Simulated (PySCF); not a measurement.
Species: C₅H₃F₃N₂O.
Z-matrix (Å and degrees, PBE0-D3(BJ)/def2-SVP geometry), rows numbered from 1:
```
N 
C   1  1.2690
C   2  1.4613  1  121.68
C   3  1.4255  2  127.57  1   178.13
N   4  1.3050  3  112.06  2  -179.55
O   5  1.3595  4  105.83  3    -0.06
C   6  1.3279  5  110.20  4    -0.04
C   7  1.5087  3  133.38  2    -0.24
F   8  1.3258  7  110.96  3   -57.95
F   8  1.3276  7  110.92  3    62.82
F   8  1.3299  7  109.99  3  -177.54
H   1  1.0225  2  110.78  3  -179.95
H   2  1.1061  1  124.03  3   179.84
H   4  1.0903  3  128.43  2     0.36
```

All values: PBE0/def2-SVPD (PySCF, non-relativistic), on one gas-phase PBE0-D3(BJ)/def2-SVP geometry that isn't relaxed in the solvent. The solvent is an IEF-PCM continuum (cavity from Bondi-type radii × 1.2), and excitations are vertical TDDFT with non-equilibrium linear response and a frozen core. Specific hydrogen bonds and non-electrostatic terms are outside this model.

```tsv
run	E − E(gas) (kJ/mol)	HOMO (eV)	HOMO–LUMO gap (eV)	dipole (D)	lowest singlet (eV)	static polarisability (au)
gas	0.00	-8.29	6.11	4.22	4.55	76.5
P	-14.19	-8.21	6.12	4.81	4.53	86.8
Q	-28.63	-8.16	6.13	5.39	4.54	97.4
```

Question: The runs were made in benzene and dichloromethane. Which run belongs to which solvent?

Answer: P = benzene, Q = dichloromethane. The dielectric constants are 2.271 (benzene), 8.93 (dichloromethane), and the energy falls further as ε rises. The optical constants n² used for the excitations are 2.25, 2.03 in the same order. In this model the ground state sees the solvent through ε alone.

Question: How constant is the ratio of the lowering to (ε − 1)/(2ε + 1)?

Answer: 
```tsv
solvent	(ε − 1)/(2ε + 1)	E − E(gas) (kJ/mol)	ratio (kJ/mol)	polarisation term (kJ/mol)
benzene	0.229	-14.19	-61.9	-15.60
dichloromethane	0.420	-28.63	-68.1	-34.49
```

The ratio changes by +10.0 % in size from benzene to dichloromethane. The polarisation term is half the interaction of the solute with the induced surface charges.

Timing: 3 timed runs behind this (TDDFT PBE0/def2-SVPD; inputs of 14 atoms) needed 52 to 80 s of wall time each, on one thread (processor not recorded).
